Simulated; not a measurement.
`C[C](=O)[AlH][GaH2]` and `BC(C)=O` differ in one atom or group.

PBE0-D4/def2-TZVP geometries, multiplicity 1. Each molecule was computed in one conformer, which needn't be the lowest. `C[C](=O)[AlH][GaH2]` holds a close contact that its SMILES doesn't draw: Ga···O 2.19 Å. `BC(C)=O` holds a close contact that its SMILES doesn't draw: O···B 1.75 Å.

Scalar relativity is left out up to krypton.

```tsv
property	`C[C](=O)[AlH][GaH2]`
size of the dipole moment (ωB97M-V/def2-TZVPP) / D	3.67
HOMO–LUMO gap (PBE0/def2-TZVPP) / eV	3.82
LUMO energy (B3LYP/def2-TZVPP) / eV	-2.74
HOMO energy (B3LYP/def2-TZVPP) / eV	-6.19
HOMO–LUMO gap (PBE/def2-TZVPP) / eV	1.90
LUMO energy (PBE0/def2-TZVPP) / eV	-2.54
```

(1) What does the change do to each property? (Best estimate.)

## Answers

(1) The calculation gave: 
```
                                          property  `BC(C)=O`  shift
size of the dipole moment (ωB97M-V/def2-TZVPP) / D       3.20  -0.47
              HOMO–LUMO gap (PBE0/def2-TZVPP) / eV       6.66   2.84
               LUMO energy (B3LYP/def2-TZVPP) / eV      -1.59   1.15
               HOMO energy (B3LYP/def2-TZVPP) / eV      -7.79  -1.60
               HOMO–LUMO gap (PBE/def2-TZVPP) / eV       4.11   2.21
                LUMO energy (PBE0/def2-TZVPP) / eV      -1.33   1.21
```

With PBE0 the HOMO falls by 1.64 eV and the LUMO rises by 1.21 eV, so the gap widens by about 2.85 eV. PBE moves the HOMO by -1.26 eV and ωB97M-V by -2.02 eV. The zero-point energy changes by 1.3 kJ/mol with -6 modes. Dipoles are sizes alone; their direction can turn.

Positive LUMOs are unbound, so they and the gaps depend on the basis.

B3LYP here is the variant with VWN-RPA as its local correlation; programs differ in this.

Wall times of runs on species here (9 to 11 atoms): PBE0-D4/def2-TZVPP single point (2 runs), 2 to 3.3 s each; B97M-V/def2-TZVPP single point (2 runs), 7 to 12 s each; wB97M-V/def2-TZVPP single point (2 runs), 8 to 13 s each; PBE0-D4/def2-TZVP relaxation (2 runs), 23 to 48 s each; PBE0-D4/def2-TZVP vibrational analysis (2 runs), 78 s to 3.3 min each. They ran on 2 to 4 threads of Arm Neoverse V2. The hosts were shared with other jobs. The program was a development build.
